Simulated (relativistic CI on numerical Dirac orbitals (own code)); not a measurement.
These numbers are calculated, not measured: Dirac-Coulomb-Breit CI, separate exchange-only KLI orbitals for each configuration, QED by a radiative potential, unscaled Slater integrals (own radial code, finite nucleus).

The strongest absorption lines from the ground level of an ion, among the configurations computed and to levels below about 1080 eV (vacuum wavelength in Å, gf): 13.612 (0.53), 13.627 (0.078), 13.672 (0.4), 13.718 (0.15), 13.811 (0.044), 13.856 (0.11), 36.533 (2.2), 115.73 (0.34).

Question: Which ion is it?
A. Db⁴⁴⁺
B. Nh⁵²⁺
C. Mt⁴⁸⁺
D. Mt⁵⁰⁺

Answer: C. Mt⁴⁸⁺ has 61 electrons and the ground level 4d¹⁰4f¹⁴5s ²S1/2; the strongest line goes to 4d¹⁰4f¹⁴5p ²P°3/2. The pattern of lines fixes the number of electrons, and along that sequence the line energies rise steadily with the charge (about as its square where n changes within one kind of shell, about linearly where n is kept but much faster in heavy ions where fine structure, which grows about as Z⁴, sets the gap, and irregularly where shells cross), which fixes Z. Configurations outside the model, such as inner-shell arrays, can give stronger lines. At this charge energies of transitions that change n are usually good to better than 1 %, and those within a shell (Δn = 0) to a few per cent.

LS names give the leading component of a level, which can be under half, so a name can repeat, a term be missing and a line seem to break the LS rules.

Cost: the calculation behind this took 1.2 s on one thread (processor not recorded).
